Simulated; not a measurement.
Results of a calculation; reference values are marked as such.
All-electron atom: Zr12+ in [Ar] 3d9.75 4p0.25 (fractional occupations, a model configuration). Code: a radial shooting solver on a logarithmic mesh with Libxc functionals. Model: scalar-relativistic Kohn-Sham, PBE, spin-polarised, spherical densities, finite nucleus; open shells are filled with parallel spins first (spin-orbit coupling, left out, can overturn this in heavy ions); Fermi nuclear charge, rms radius 4.2694 fm.

Local quantities along the radius. ELF = 1/(1 + alpha^2) is the electron localisation function; alpha = (tau - tau_W)/tau_unif compares the Pauli kinetic energy density with that of the uniform gas (summed over spins). tau is taken from the large components.

r (bohr),ELF,alpha
0.001611,1.000,0.02077
0.002081,1.000,0.02111
0.002666,1.000,0.02193
0.003444,0.999,0.02341
0.004413,0.999,0.02572
0.005656,0.999,0.02930
0.007306,0.999,0.03508
0.009362,0.998,0.04412
0.01209,0.996,0.06000
0.0155,0.992,0.08791
0.01986,0.980,0.1423
0.02565,0.936,0.2625
0.03287,0.787,0.5210
0.04246,0.483,1.035
0.05441,0.308,1.499
0.06973,0.384,1.266
0.09007,0.635,0.7580
0.1154,0.770,0.5458
0.1491,0.701,0.6534
0.1911,0.397,1.232
0.2448,0.292,1.558
0.3163,0.570,0.8678
0.4053,0.767,0.5504
0.5236,0.766,0.5528
0.6709,0.574,0.8613
0.8597,0.184,2.105
1.111,0.028,5.881
1.423,0.022,6.629
1.838,0.012,9.081
2.356,0.001,35.36

On this mesh the ELF has minima near r = 0.054, 0.22 bohr, which separate the shells, and maxima near 0.12 (0.77), 0.46 (0.79).

Timing: the calculation behind this took 0.19 s of wall time on one thread (processor not recorded).
